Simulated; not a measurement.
Basis sets compared for RuCp(cyclohexadienyl) (C₁₁H₁₂Ru). Total charge 0; singlet. Geometry PBE-D4/def2-SVP. The program on 2 threads of AMD EPYC 7R13 on a shared host and a share (18 GiB) of an NVIDIA H100 80GB HBM3; times are rough, and most runs start from earlier orbitals.

Cartesian coordinates in Å:
```
Ru -0.218 0.112 -0.136
C -2.016 0.793 -1.207
C -2.394 -0.165 -0.197
C -1.759 -1.423 -0.518
C -0.988 -1.239 -1.710
C -1.140 0.130 -2.140
H -2.364 1.831 -1.274
H -3.077 0.014 0.643
H -1.853 -2.357 0.050
H -0.383 -2.007 -2.208
H -0.693 0.574 -3.038
C 1.986 -0.889 1.247
C 0.637 -0.451 1.792
C 0.299 0.941 1.788
C 0.863 1.775 0.760
C 1.673 1.147 -0.251
C 1.935 -0.256 -0.134
H 2.007 -1.992 1.149
H 2.868 -0.593 1.871
H 0.092 -1.107 2.489
H -0.465 1.356 2.464
H 0.590 2.838 0.684
H 1.966 1.722 -1.144
H 2.432 -0.755 -0.981
```

In the def2 sets Ru takes a core potential; there is no spin–orbit coupling. Single mean-field runs in def2-TZVP are fitted with def2-universal-jkfit.

Binding counts from free atoms (Ru quintet, C triplet, H doublet) in the same basis, without a counterpoise term.

```tsv
level	functions	energy (Eh)	HOMO (eV)	LUMO (eV)	binding per atom (eV)	wall time
PBE-D4/def2-SVP	245	-520.5258	-4.45	-0.69	5.09	6.5 s
PBE0-D4/def2-SVP	245	-520.5259	-5.59	0.37	4.97	8 s
```

(1) Estimate the rows for PBE-D4/def2-TZVP, PBE0-D4/def2-TZVP (with forces).

Answers

(1) 
```json
{"level": "PBE-D4/def2-TZVP", "functions": "453", "energy (Eh)": "-521.0006", "HOMO (eV)": "-4.49", "LUMO (eV)": "-0.78", "binding per atom (eV)": "5.03", "wall time": "5.5 s"}
{"level": "PBE0-D4/def2-TZVP (with forces)", "functions": "453", "energy (Eh)": "-520.9952", "HOMO (eV)": "-5.59", "LUMO (eV)": "0.29", "binding per atom (eV)": "4.91", "wall time": "8 s"}
```
